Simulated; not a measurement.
Values are calculated unless marked as measured or tabulated.
Species: Co III. Configuration: [Ar] 3d7 (the NIST ground configuration). Level of theory: Dirac Kohn-Sham, PBE, spin-unpolarised, spherical densities, point nucleus; open shells fill j = l - 1/2 first (a radial shooting solver on a logarithmic mesh with Libxc functionals).

Unscreened Slater integrals over Kohn-Sham orbitals (hartree). Large and small components are both included. Empty in this configuration: 4s1/2.

integral,value
"F0(3d5/2,3d5/2)",0.91059
"F2(3d5/2,3d5/2)",0.41479
"F4(3d5/2,3d5/2)",0.25680
"F0(3d5/2,3d3/2)",0.91293
"F2(3d5/2,3d3/2)",0.41588
"G2(3d5/2,3d3/2)",0.41553
"G4(3d5/2,3d3/2)",0.25728
"F0(3d5/2,3p3/2)",0.99498
"F2(3d5/2,3p3/2)",0.46491
"G1(3d5/2,3p3/2)",0.57612
"G3(3d5/2,3p3/2)",0.34760
"F0(3d5/2,3p1/2)",1.0003
"G3(3d5/2,3p1/2)",0.34906
"F0(3d5/2,4s1/2)",0.46404
"G2(3d5/2,4s1/2)",0.061172
"F0(3d3/2,3d3/2)",0.91530
"F2(3d3/2,3d3/2)",0.41698
"F0(3d3/2,3p3/2)",0.99779
"F2(3d3/2,3p3/2)",0.46635
"G1(3d3/2,3p3/2)",0.57765
"G3(3d3/2,3p3/2)",0.34858
"F0(3d3/2,3p1/2)",1.0031
"G1(3d3/2,3p1/2)",0.58105
"F0(3d3/2,4s1/2)",0.46435
"G2(3d3/2,4s1/2)",0.060555
"F0(3p3/2,3p3/2)",1.1034
"F2(3p3/2,3p3/2)",0.55080
"F0(3p3/2,3p1/2)",1.1099
"G2(3p3/2,3p1/2)",0.55355
"F0(3p3/2,4s1/2)",0.47567
"G1(3p3/2,4s1/2)",0.030855
"F0(3p1/2,3p1/2)",1.1165
"F0(3p1/2,4s1/2)",0.47620
"G1(3p1/2,4s1/2)",0.030473
"F0(4s1/2,4s1/2)",0.37169

Timing: the calculation behind this needed 0.1 s (wall time) on one thread (processor not recorded).
